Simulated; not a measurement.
Cm LXXIV, configuration [Ar] 3d5 (the NIST ground configuration).

Method: Dirac Kohn-Sham, PBE, spin-unpolarised, spherical densities, point nucleus; open shells are shared between the two j in proportion to 2j + 1; computed with a radial shooting solver on a logarithmic mesh with Libxc functionals.

Energy parts (eV):
part                       energy
total                  -692875.41
kinetic                 906098.09
electron-nucleus      -1670802.64
Hartree                  79988.46
exchange-correlation     -8159.32

Orbitals (lengths in bohr, moments of r in powers of bohr; <r^-3> diverges for s and p1/2; r(max) is where P^2 peaks):
orbital,occ.,eigenvalue (eV),<r^-3>,r(max),<r^2>
1s1/2,2,-134428.0,-,0.007483,0.0002308
2s1/2,2,-30056.45,-,0.04528,0.003344
2p1/2,2,-29251.34,-,0.03192,0.002282
2p3/2,4,-24457.30,41820,0.04132,0.003413
3s1/2,2,-11358.50,-,0.1256,0.02027
3p1/2,2,-11031.01,-,0.1156,0.01797
3p3/2,4,-9804.215,11760,0.1329,0.02299
3d3/2,2,-9357.070,2131,0.1009,0.01675
3d5/2,3,-9103.566,1602,0.1053,0.01804

The highest occupied level is 3d5/2 at -9103.6 eV. The density falls to 0.001 e/bohr^3 at r = 0.47 bohr.

The calculation behind this took 0.06 s (wall time) on one thread (processor not recorded).
